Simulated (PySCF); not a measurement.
Cl$_{6}$W (SMILES [Cl][W]([Cl])([Cl])([Cl])([Cl])[Cl]), singlet, at a GFN2-xTB geometry (such geometries of metal compounds can be far from the true shape) (core potentials on W); PySCF with DF-PBE0/def2-SV(P).

Starting point, a job that works:

Here is a job for PySCF.
```python
from pyscf import gto, scf, dft

mol = gto.Mole()
mol.atom = '''
    W     0.000000    0.000000   -0.000000
    Cl    2.022265    0.855487   -0.655734
    Cl    0.662076    0.114261    2.190890
    Cl   -0.662076   -0.114261   -2.190890
    Cl   -2.022265   -0.855487    0.655734
    Cl   -0.850589    2.122849    0.146331
    Cl    0.850589   -2.122849   -0.146331
'''
mol.basis = 'def2-sv(p)'
mol.ecp = {'W': 'def2-sv(p)'}
mol.charge = 0
mol.spin = 0
mol.verbose = 3
mol.build()

mf = dft.RKS(mol)
mf.xc = 'pbe0'
mf = mf.density_fit(auxbasis='def2-universal-jkfit')
mf.kernel()
mf.analyze()
```

It converges to -2826.69846 Eh.

Edit:
```diff
 mf.xc = 'pbe0'
+mf.grids.level = 0
 mf = mf.density_fit(auxbasis='def2-universal-jkfit')
```

Task: Predict the outcome of the edited job.

Result: grids.level = 0 is too coarse. The run ends without an error, but with the wrong result: -2826.42942 Eh against -2826.69846 Eh for the correct input (168.8 kcal/mol). Signs: electrons on the grid 115.956 in place of 116.000.

Edit:
```diff
 mol.atom = '''
-    W     0.000000    0.000000   -0.000000
-    Cl    2.022265    0.855487   -0.655734
-    Cl    0.662076    0.114261    2.190890
-    Cl   -0.662076   -0.114261   -2.190890
-    Cl   -2.022265   -0.855487    0.655734
-    Cl   -0.850589    2.122849    0.146331
-    Cl    0.850589   -2.122849   -0.146331
+W     0.00000000    0.00000000   -0.00000000
+CI    2.02226489    0.85548730   -0.65573385
+Cl    0.66207550    0.11426121    2.19089048
+Cl   -0.66207550   -0.11426121   -2.19089048
+Cl   -2.02226489   -0.85548730    0.65573385
+Cl   -0.85058887    2.12284868    0.14633082
+Cl    0.85058887   -2.12284868   -0.14633082
 '''
```

Task: What happens when this is run?

Result: The element symbol of atom 2 was typed as CI. The run stops with an error: `RuntimeError: Unsupported atom symbol CI`.

Edit:
```diff
 mf.xc = 'pbe0'
+mf.disp = 'd3-bj'
 mf = mf.density_fit(auxbasis='def2-universal-jkfit')
```

Task: What happens when this is run?

Result: The dispersion key is misspelt. The run stops with an error: `ValueError: Unknown dispersion version d3-bj.`.

Edit:
```diff
 '''
-mol.basis = 'def2-sv(p)'
-mol.ecp = {'W': 'def2-sv(p)'}
+mol.basis = 'def2-svv(p)'
+mol.ecp = {'W': 'def2-svv(p)'}
 mol.charge = 0
```

Task: What happens when this is run?

Result: The basis name is misspelt as def2-svv(p). The run stops with an error: `pyscf.lib.exceptions.BasisNotFoundError: def2-svv(p)`.
